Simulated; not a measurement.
The numbers below are computed, except where a source is named.
Species: Ta III. Configuration: [Xe] 4f14 5d2 6s1 (not the ground configuration).

Level of theory: scalar-relativistic Kohn-Sham, PBEsol, spin-polarised, spherical densities, finite nucleus; open shells are filled with parallel spins first (spin-orbit coupling, left out, can overturn this in heavy ions); Fermi nuclear charge, rms radius 5.3507 fm (a radial shooting solver on a logarithmic mesh with Libxc functionals).

Energy parts (eV):
total: -424411.14
kinetic: 466116.16
electron-nucleus: -1046867.06
Hartree: 164773.89
exchange-correlation: -8434.13

Orbitals (lengths in bohr, moments of r in powers of bohr; <r^-3> diverges for s and p1/2; r(90%) holds 90 % of the orbital's charge):
orbital  occ.  eigenvalue (eV)  r(90%)  <r^-3>       <r^4>
1s up       1        -67339.96  0.0340       -   6.213e-07
1s down     1        -67339.95  0.0340       -   6.213e-07
2s up       1        -11586.14   0.122       -  0.00009395
2s down     1        -11586.05   0.122       -  0.00009395
2p up       3        -10159.46   0.115   18730  0.00007330
2p down     3        -10159.39   0.115   18730  0.00007330
3s up       1        -2668.187   0.300       -    0.003469
3s down     1        -2668.157   0.300       -    0.003469
3p up       3        -2243.669   0.306    4155    0.003717
3p down     3        -2243.637   0.306    4155    0.003717
3d up       5        -1747.364   0.288   537.3    0.002877
3d down     5        -1747.304   0.288   537.3    0.002877
4s up       1        -558.3660   0.659       -     0.08217
4s down     1        -558.2855   0.659       -     0.08215
4p up       3        -419.0454   0.709   959.9      0.1096
4p down     3        -418.9659   0.709   959.9      0.1095
4d up       5        -240.5456   0.785   105.7      0.1637
4d down     5        -240.4452   0.785   105.7      0.1633
5s up       1         -91.8212    1.58       -       2.731
5s down     1         -90.8882    1.57       -       2.662
5p up       3         -58.2078    1.88   133.3       5.440
5p down     3         -56.8879    1.86   136.6       5.218
4f up       7         -43.2951    1.07   17.25      0.6812
4f down     7         -43.0487    1.06   17.35      0.6441
5d up       2         -21.1459    2.95   6.936       32.18
6s up       1         -20.4563    3.98       -       108.5
5d down     0         -19.0326    2.92   7.335       31.00
6s down     0         -18.0609    4.02       -       113.3

The highest occupied level is 6s up at -20.456 eV. The density falls to 0.001 e/bohr^3 at r = 4.02 bohr. The spin density at the nucleus is 96.5 e/bohr^3 (1s 0.3, 2s -0.4, 3s 0.2, 4s 0.5, 5s -10.0, 6s 106.0). Spin moment in Bohr magnetons: 3. The electron density at the nucleus is 1.393e+06 e/bohr^3 (large components only).

The calculation behind this took 0.38 s of wall time on one thread (processor not recorded).
